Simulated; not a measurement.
Computed with an electronic-structure code on PBE0-D4/def2-TZVP structures; ΔE is electronic, products minus reactants. CBS: MP2 limit from def2 TZ/QZ plus the TZ coupled-cluster correction, frozen cores. Functionals use def2-TZVPP. Elements past krypton have def2 core potentials. For Br, I outer-core shells are correlated without core-valence functions, which leaves a few kJ/mol of doubt a bond. Scalar relativity is left out up to krypton.

Reaction (ligand exchange at the Al–I bond): `[CH3][Al]([Cl])[I]` + HBr → `[CH3][Al]([Cl])[Br]` + HI

(1) Is it downhill or uphill in electronic energy at CCSD(T)/CBS, and by how much? (Estimate.)

(2) What do these levels give: r2SCANh-D4, CAM-B3LYP-D4, CAM-B3LYP, MP2/def2-TZVPP, SCS-MP2/def2-QZVPP, CCSD/CBS(def2)? (Best estimate.)

Largest T1 diagnostic among the species: 0.008.

Answers

(1) The calculation gave: Downhill: ΔE = -2.0 kcal/mol.

(2) Computed: r2SCANh-D4 -2.5, CAM-B3LYP-D4 -3.1, CAM-B3LYP -3.4, MP2/def2-TZVPP -1.6, SCS-MP2/def2-QZVPP -1.9, CCSD/CBS(def2) -2.2 kcal/mol.

At CCSD(T), def2-SVP lies −0.7 kcal/mol from the extrapolated value and def2-TZVPP −0.6 kcal/mol. In def2-TZVPP, CCSD(T) changes the Hartree–Fock value by +0.7 kcal/mol (the triples alone add +0.3 kcal/mol) and MP2 changes it by +1.7 kcal/mol.

Wall times of runs on species here (2 to 7 atoms): PBE0-D4/def2-TZVPP single point (4 runs), 0.35 to 6.5 s each; r2SCANh-D4/def2-TZVPP single point (4 runs), 0.65 to 11 s each; PBE0-D4/def2-TZVP relaxation (4 runs), 2 to 33 s each; PBE0-D4/def2-TZVP vibrational analysis (4 runs), 3.5 s to 3.4 min each. They ran on 2 threads of AMD EPYC 7R13 (where recorded). Some hosts were shared, and the program was a development build.
